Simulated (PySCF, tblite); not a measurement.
Isomers of C5H13FSi2, one GFN2-xTB conformer each. Single-point energies are computed at PBE0/pcSseg-1 (PySCF, gas phase, no added dispersion term), electronic only.

```csv
SMILES,GFN2-xTB relative energy (kJ/mol)
C[SiH2]C[C@@H]1CC[Si@H]1F,0.0
C/C(C[SiH3])=C(/[SiH3])CF,130.2
CC[SiH2]C/C=C(/F)[SiH3],166.9
CC[Si@@H]1C[Si@H](C)[C@@H]1F,219.6
C[Si@@H]1C[C@@H](F)C[C@H]1[SiH3],87.9
C[C@@H]1C[Si@@H](C[SiH3])[C@H]1F,153.2
```

Conformers: `[CH3:1][SiH2:2][CH2:3][C@@H:4]1[CH2:5][CH2:6][Si@H:7]1[F:8]` with C1–Si2–C3–C4 58°, Si2–C3–C4–C5 177°, C3–C4–C5–C6 -138°, C4–C5–C6–Si7 13°, C5–C6–Si7–F8 -123°, C3–C4–Si7–C6 131°; `[CH3:1]/[C:2]([CH2:3][SiH3:4])=[C:5](/[SiH3:6])[CH2:7][F:8]` with C1–C2–C3–Si4 -79°, C2–C5–C7–F8 -166°; `[CH3:1][CH2:2][SiH2:3][CH2:4]/[CH:5]=[C:6](/[F:7])[SiH3:8]` with C1–C2–Si3–C4 178°, C2–Si3–C4–C5 -61°, Si3–C4–C5–C6 108°; `[CH3:1][CH2:2][Si@@H:3]1[CH2:4][Si@H:5]([CH3:6])[C@@H:7]1[F:8]` with C1–C2–Si3–C4 46°, C2–Si3–C4–Si5 -108°, Si3–C4–Si5–C6 107°, C4–Si5–C7–F8 128°, C2–Si3–C7–Si5 110°; `[CH3:1][Si@@H:2]1[CH2:3][C@@H:4]([F:5])[CH2:6][C@H:7]1[SiH3:8]` with C1–Si2–C3–C4 -107°, Si2–C3–C4–F5 -157°, C3–C4–C6–C7 52°, C4–C6–C7–Si8 -168°; `[CH3:1][C@@H:2]1[CH2:3][Si@@H:4]([CH2:5][SiH3:6])[C@H:7]1[F:8]` with C3–Si4–C5–Si6 157°, C1–C2–C3–Si4 -134°, C2–C3–Si4–C5 -100°, C3–Si4–C7–F8 -126°, C1–C2–C7–Si4 134°.

Question: What does PBE0/pcSseg-1 give for the same structures?

Answer: 
```
                          SMILES  PBE0/pcSseg-1 E (Eh)  PBE0/pcSseg-1 (kJ/mol)  GFN2-xTB (kJ/mol)  point group
       C[SiH2]C[C@@H]1CC[Si@H]1F            -876.59983                     0.0                0.0           C1
C[Si@@H]1C[C@@H](F)C[C@H]1[SiH3]            -876.56643                    87.7               87.9           C1
    CC[Si@@H]1C[Si@H](C)[C@@H]1F            -876.55236                   124.6              219.6           C1
C[C@@H]1C[Si@@H](C[SiH3])[C@H]1F            -876.52966                   184.2              153.2           C1
         CC[SiH2]C/C=C(/F)[SiH3]            -876.51427                   224.6              166.9           C1
       C/C(C[SiH3])=C(/[SiH3])CF            -876.50449                   250.3              130.2           C1
```

Both levels put the same isomer lowest; measured from each level's own lowest isomer, the values differ by up to 120.1 kJ/mol (C/C(C[SiH3])=C(/[SiH3])CF: 130.2 against 250.3). As drawn, the lowest has a four-membered ring and an Si–F bond, which the highest lacks; the highest has a C=C bond outside aromatic rings, which the lowest lacks.

Question: Which frontier levels, dipoles and rotational constants go with these structures?

Answer: 
```csv
SMILES,"HOMO (eV, PBE0/pcSseg-1)",LUMO (eV),dipole (D),"A, B, C (MHz)"
C[SiH2]C[C@@H]1CC[Si@H]1F,-7.81,0.45,1.69,"2073, 831.6, 689.3"
C[Si@@H]1C[C@@H](F)C[C@H]1[SiH3],-8.06,0.59,2.07,"1582, 1073, 701.8"
CC[Si@@H]1C[Si@H](C)[C@@H]1F,-7.19,0.18,1.54,"1707, 1066, 1023"
C[C@@H]1C[Si@@H](C[SiH3])[C@H]1F,-7.49,0.43,1.84,"2761, 773.9, 658.5"
CC[SiH2]C/C=C(/F)[SiH3],-6.92,-0.31,1.72,"1869, 672.6, 622.5"
C/C(C[SiH3])=C(/[SiH3])CF,-6.87,-0.36,2.54,"2014, 810.6, 637.1"
```

Question: What happens when harmonic zero-point energies from GFN2-xTB frequencies are added?

Answer: 
```csv
SMILES,ZPE (kJ/mol),electronic (kJ/mol),with ZPE (kJ/mol)
C[SiH2]C[C@@H]1CC[Si@H]1F,429.7,0.0,0.0
C[Si@@H]1C[C@@H](F)C[C@H]1[SiH3],424.0,87.7,82.0
CC[Si@@H]1C[Si@H](C)[C@@H]1F,430.7,124.6,125.7
C[C@@H]1C[Si@@H](C[SiH3])[C@H]1F,421.7,184.2,176.2
CC[SiH2]C/C=C(/F)[SiH3],411.2,224.6,206.1
C/C(C[SiH3])=C(/[SiH3])CF,405.5,250.3,226.1
```

The zero-point energies span 25.2 kJ/mol. The order is unchanged.

Wall-clock times with 21 atoms in the input: PBE0/pcSseg-1 NMR shielding in PySCF (6 runs), 47 to 96 s each. They ran on one thread of Arm Neoverse N1 or Arm Neoverse V1. The hosts were shared with other jobs, which can slow a run.
